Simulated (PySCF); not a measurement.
Intended: thiophene (C4H4S), singlet, at a GFN2-xTB geometry, B3LYP/def2-SV(P) (PySCF).

Input for PySCF:
```python
from pyscf import gto, scf, dft

mol = gto.M(
    atom='''
S     0.00863827   -0.00734061    1.19288588
C     0.00298819    1.22583323   -0.00509457
C    -0.00317090   -1.22567797   -0.02013572
C    -0.00738740    0.71507349
C    -0.01094132   -0.69949816   -1.26987470
H     0.00773103    2.25348024    0.29900803
H    -0.00360091   -2.25698993    0.27133421
H    -0.01235842    1.31824779   -2.15134971
H    -0.01891549   -1.29167192   -2.16736278
''',
    basis='def2-sv(p)',
    charge=0,
    spin=0,
    verbose=4,
)

mf = dft.RKS(mol)
mf.xc = 'b3lyp'
mf.kernel()
mf.analyze()
```

What the program printed (banner, timings and long lists left out):

```
Traceback (most recent call last):
  File "input.py", line 3, in <module>
  File "site-packages/pyscf/gto/mole.py", line 119, in M
  File "site-packages/pyscf/gto/mole.py", line 2558, in build
  File "site-packages/pyscf/gto/mole.py", line 394, in format_atom
  File "site-packages/pyscf/gto/mole.py", line 394, in <listcomp>
  File "site-packages/pyscf/gto/mole.py", line 372, in str2atm
ValueError: Coordinates error in C    -0.00738740    0.71507349
```

Problem. Find the mistake and give the fix.

Solution. The z coordinate of atom 4 was lost. The program stops before any SCF cycle: `ValueError: Coordinates error in C    -0.00738740    0.71507349`. Mend: give three coordinates.
```diff
     atom='''
-S     0.00863827   -0.00734061    1.19288588
-C     0.00298819    1.22583323   -0.00509457
-C    -0.00317090   -1.22567797   -0.02013572
-C    -0.00738740    0.71507349
-C    -0.01094132   -0.69949816   -1.26987470
-H     0.00773103    2.25348024    0.29900803
-H    -0.00360091   -2.25698993    0.27133421
-H    -0.01235842    1.31824779   -2.15134971
-H    -0.01891549   -1.29167192   -2.16736278
+S     0.008638   -0.007341    1.192886
+C     0.002988    1.225833   -0.005095
+C    -0.003171   -1.225678   -0.020136
+C    -0.007387    0.715073   -1.261196
+C    -0.010941   -0.699498   -1.269875
+H     0.007731    2.253480    0.299008
+H    -0.003601   -2.256990    0.271334
+H    -0.012358    1.318248   -2.151350
+H    -0.018915   -1.291672   -2.167363
 ''',
```
The mended run converges to -552.77434 Eh.
